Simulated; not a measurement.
Reactions of C2H8BFSi (`B[SiH](F)CC`).

Calculated with an electronic-structure code (gas phase, PBE0-D4/def2-TZVP geometries, no zero-point term in ΔE). CCSD(T)/CBS is the MP2 limit (def2-TZVPP, def2-QZVPP) plus CCSD(T) − MP2 in def2-TZVPP, frozen cores. This one scheme is used for every species. def2 core potentials past Kr. For Br, Ga, Ge, I, Se outer-core shells are correlated without core-valence functions, which leaves a few kJ/mol of doubt a bond. Scalar relativity is left out up to krypton. One conformer a species, not always the lowest. Close contacts that the SMILES don't draw, and that count in the energies: I···B 2.50 Å in `BCI`.

(1) Order these by ΔE at CCSD(T)/CBS, lowest first. (An estimate is asked.)
A. `B[SiH](F)CC` + `NC[SiH2][AlH2]` → `B[SiH2]CN` + `CC[SiH](F)[AlH2]`
B. `B[SiH](F)CC` + `BN` → `BNB` + `CC[SiH2]F`
C. `B[SiH](F)CC` + `CB(C)C` → `BB(C)C` + `CC[SiH](C)F`
D. `B[SiH](F)CC` + `Cl[SiH2][SeH]` → `B[Se][SiH2]Cl` + `CC[SiH2]F`
E. `B[SiH](F)CC` + `[BH2][GaH][OH]` → `[BH2][GaH][O]CC` + `B[SiH2]F`
F. `B[SiH](F)CC` + `BrCI` → `CC[SiH](F)Br` + `BCI`
G. `B[SiH](F)CC` + `FC[SiH2]CI` → `CC[SiH](F)I` + `BC[SiH2]CF`
H. `B[SiH](F)CC` + `[NH2][GeH3]` → `B[NH][GeH3]` + `CC[SiH2]F`

Largest T1 diagnostic: 0.015, for `[BH2][GaH][OH]`.

Results:

(1) F (-239.7 kJ/mol), G (-186.4 kJ/mol), H (-176.3 kJ/mol), B (-130.5 kJ/mol), D (-121.3 kJ/mol), C (-15.8 kJ/mol), A (+10.0 kJ/mol), E (+79.0 kJ/mol).

Wall-clock times of runs on species here: PBE0-D4/def2-TZVP vibrational analysis (15 runs), 9 s to 3.7 min each. They ran on 2 to 4 threads of various AMD EPYC, Arm Neoverse and Intel Xeon processors (where recorded), plus one NVIDIA H100 GPU for one of the runs. Some shared hosts and GPUs; development build.
